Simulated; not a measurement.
Values are calculated unless marked as measured or tabulated.
Species: Md10+. Configuration: [Rn] 5f5.

Code: a radial shooting solver on a logarithmic mesh with Libxc functionals. Model: non-relativistic Kohn-Sham, PBE, spin-polarised, spherical densities, point nucleus; open shells are filled with parallel spins first (spin-orbit coupling, left out, can overturn this in heavy ions); relativity is left out, which matters for an element this heavy.

Energy parts (Ry):
total: -64009.5697
kinetic: 63998.6158
electron-nucleus: -150639.2414
Hartree: 23630.8433
exchange-correlation: -999.7874

Orbitals (lengths in bohr, moments of r in powers of bohr; <r^-3> diverges for s and p1/2; r(max) is where P^2 peaks):
orbital  occ.  eigenvalue (Ry)  <r^-3>    r(max)       <r^4>      <r>
1s down     1        -8976.920       -  0.009938   2.249e-07  0.01496
1s up       1        -8976.920       -  0.009938   2.249e-07  0.01496
2s up       1        -1598.295       -   0.05363  0.00003466  0.06240
2s down     1        -1598.286       -   0.05363  0.00003466  0.06240
2p up       3        -1551.676   37660   0.04146  0.00002136  0.05256
2p down     3        -1551.671   37660   0.04146  0.00002136  0.05256
3s up       1        -425.7240       -    0.1441    0.001082   0.1542
3s down     1        -425.6171       -    0.1441    0.001082   0.1542
3p up       3        -402.4577    8702    0.1347   0.0009290   0.1459
3p down     3        -402.3591    8703    0.1347   0.0009289   0.1459
3d up       5        -358.9772    1600    0.1046   0.0005810   0.1259
3d down     5        -358.9039    1600    0.1046   0.0005808   0.1259
4s up       1        -122.7681       -    0.3103     0.01946   0.3235
4s down     1        -122.7278       -    0.3103     0.01943   0.3234
4p up       3        -111.6662    2358    0.3062     0.01959   0.3213
4p down     3        -111.6233    2358    0.3062     0.01956   0.3212
4d up       5        -90.87620   403.7    0.2924     0.01932   0.3142
4d down     5        -90.82502   403.7    0.2924     0.01928   0.3141
4f up       7        -61.82646   109.7    0.2433     0.01716   0.2947
4f down     7        -61.74541   109.7    0.2434     0.01710   0.2947
5s up       1        -37.50829       -    0.6193      0.2919   0.6427
5s down     1        -37.18831       -    0.6185      0.2910   0.6419
5p up       3        -32.87686   632.0    0.6324      0.3346   0.6616
5p down     3        -32.55107   635.0    0.6314      0.3340   0.6608
5d up       5        -24.56510   95.80    0.6617      0.4605   0.7074
5d down     5        -24.23213   96.16    0.6605      0.4619   0.7071
5f up       5        -14.25379   19.11    0.7293      0.9651   0.8261
5f down     0        -13.93272   19.03    0.7284      0.9960   0.8301
6s up       1        -13.93055       -     1.218       4.213    1.263
6s down     1        -13.78009       -     1.225       4.332    1.273
6p up       3        -12.25051   159.1     1.283       5.371    1.339
6p down     3        -12.12500   154.4     1.292       5.530    1.350

The highest occupied level is 6p down at -164.97 eV. The configuration is held as typed, so some empty levels lie below it. Virial ratio -V/T = 2.00017. The density falls to 0.001 e/bohr^3 at r = 2.71 bohr. For comparison, the ionisation energy in NIST's Atomic Spectra Database is 187 eV (theoretical). In exact Kohn-Sham theory the highest level is minus the ionisation energy, but local and semilocal functionals leave it too shallow, through self-interaction and a potential that decays too fast; potentials with the right tail come closer. The spin density at the nucleus is -0.550 e/bohr^3 (1s 0.005, 2s -0.652, 3s -1.250, 4s -0.383, 5s -3.278, 6s 5.008). The electron density at the nucleus is 7.462e+05 e/bohr^3.

Cost: the run behind this took 0.27 s on one thread (processor not recorded).
